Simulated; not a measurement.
Q: Calculated with a radial shooting solver on a logarithmic mesh with Libxc functionals: scalar-relativistic Kohn-Sham, LDA (Slater exchange, Perdew-Wang correlation), spin-polarised, spherical densities, finite nucleus; open shells are filled with parallel spins first (spin-orbit coupling, left out, can overturn this in heavy ions); Fermi nuclear charge, rms radius of each element as measured or else 0.836 A^(1/3) + 0.57 fm. Response by self-consistent Sternheimer equations with the Hartree and adiabatic LDA kernel, the relativistic mass of each level held fixed and spin-orbit coupling left out. For heavy and open-shell atoms this level of theory can miss by tens of per cent. Rank B+, Pu+, Ra, Ga+, W2+, Li2+, Al, Rn+, Ho, Es (NIST ground configurations) by static dipole polarisability, largest first.

A: Ra 218.4, Ho 140.1, Es 113.6, Al 65.84, Pu+ 60.44, Rn+ 22.45, Ga+ 16.70, W2+ 13.64, B+ 10.77, Li2+ 0.06139 bohr^3.

Run times: 10 timed runs behind this needed 0.13 to 4.5 s of wall time each (median 3.2 s), on one thread (processor not recorded).
